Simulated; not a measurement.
Values are calculated unless marked as measured or tabulated.
All-electron atom: Hs15+ in [Rn] 5f7.

Code: a radial shooting solver on a logarithmic mesh with Libxc functionals. Model: scalar-relativistic Kohn-Sham, r2SCAN, spin-polarised, spherical densities, finite nucleus; open shells are filled with parallel spins first (spin-orbit coupling, left out, can overturn this in heavy ions); meta-GGA in the generalised Kohn-Sham scheme; Fermi nuclear charge, rms radius 5.97 fm (estimated from 0.836 A^(1/3) + 0.57 fm).

Energy parts (eV):
| part | energy |
|---|---|
| total | -1155284.13 |
| kinetic | 1484645.93 |
| electron-nucleus | -3009602.14 |
| Hartree | 386618.54 |
| exchange-correlation | -16946.46 |

Orbitals (lengths in bohr, moments of r in powers of bohr; <r^-3> diverges for s and p1/2; r(max) is where P^2 peaks; r(90%) holds 90 % of the orbital's charge):
| orbital | occ. | eigenvalue (eV) | <r^-3> | r(max) | <r^4> | r(90%) |
|---|---|---|---|---|---|---|
| 1s down | 1 | -174620.1 | - | 0.005801 | 7.846e-08 | 0.0199 |
| 1s up | 1 | -174620.1 | - | 0.005801 | 7.846e-08 | 0.0199 |
| 2s up | 1 | -35218.46 | - | 0.03681 | 9.794e-06 | 0.0696 |
| 2s down | 1 | -35218.43 | - | 0.03681 | 9.794e-06 | 0.0696 |
| 2p up | 3 | -27205.95 | 97490 | 0.03346 | 0.00001109 | 0.0717 |
| 2p down | 3 | -27205.88 | 97490 | 0.03346 | 0.00001109 | 0.0717 |
| 3s up | 1 | -9596.878 | - | 0.1059 | 0.0003462 | 0.169 |
| 3s down | 1 | -9594.032 | - | 0.1059 | 0.0003460 | 0.169 |
| 3p up | 3 | -7441.597 | 25300 | 0.1132 | 0.0004872 | 0.185 |
| 3p down | 3 | -7438.411 | 25310 | 0.1132 | 0.0004870 | 0.185 |
| 3d up | 5 | -6024.956 | 2335 | 0.09365 | 0.0003898 | 0.175 |
| 3d down | 5 | -6022.463 | 2337 | 0.09363 | 0.0003895 | 0.175 |
| 4s up | 1 | -2918.465 | - | 0.2346 | 0.006491 | 0.349 |
| 4s down | 1 | -2917.199 | - | 0.2347 | 0.006499 | 0.350 |
| 4p up | 3 | -2217.224 | 7253 | 0.2593 | 0.01010 | 0.391 |
| 4p down | 3 | -2216.568 | 7243 | 0.2594 | 0.01009 | 0.391 |
| 4d up | 5 | -1674.998 | 629.4 | 0.2618 | 0.01231 | 0.412 |
| 4d down | 5 | -1674.027 | 628.7 | 0.2619 | 0.01227 | 0.412 |
| 4f up | 7 | -1158.531 | 147.2 | 0.2217 | 0.01147 | 0.407 |
| 4f down | 7 | -1156.190 | 147.1 | 0.2219 | 0.01142 | 0.406 |
| 5s up | 1 | -959.6429 | - | 0.4706 | 0.09572 | 0.681 |
| 5s down | 1 | -952.4031 | - | 0.4691 | 0.09452 | 0.679 |
| 5p up | 3 | -727.3212 | 2040 | 0.5319 | 0.1627 | 0.779 |
| 5p down | 3 | -717.8922 | 2065 | 0.5302 | 0.1618 | 0.778 |
| 5d up | 5 | -528.1714 | 160.9 | 0.5822 | 0.2626 | 0.881 |
| 5d down | 5 | -518.0800 | 161.9 | 0.5807 | 0.2649 | 0.883 |
| 6s up | 1 | -379.2027 | - | 0.9052 | 1.240 | 1.29 |
| 6s down | 1 | -373.5717 | - | 0.9103 | 1.291 | 1.30 |
| 5f up | 7 | -339.0925 | 29.82 | 0.6376 | 0.4965 | 1.04 |
| 5f down | 0 | -329.5131 | 29.63 | 0.6377 | 0.5188 | 1.05 |
| 6p up | 3 | -302.0353 | 582.4 | 1.046 | 2.205 | 1.49 |
| 6p down | 3 | -298.5586 | 561.8 | 1.053 | 2.287 | 1.50 |

The highest occupied level is 6p down at -298.56 eV. The configuration is held as typed, so some empty levels lie below it. The spin density at the nucleus is -67.5 e/bohr^3 (1s 0.3, 2s -13.0, 3s -208.7, 4s 258.7, 5s -558.5, 6s 453.7). For comparison, the ionisation energy in NIST's Atomic Spectra Database is 351 eV (theoretical). In exact Kohn-Sham theory the highest level is minus the ionisation energy, but local and semilocal functionals leave it too shallow, through self-interaction and a potential that decays too fast; potentials with the right tail come closer.

Time and hardware: the run behind this needed 0.26 s (wall time) on one thread (processor not recorded).
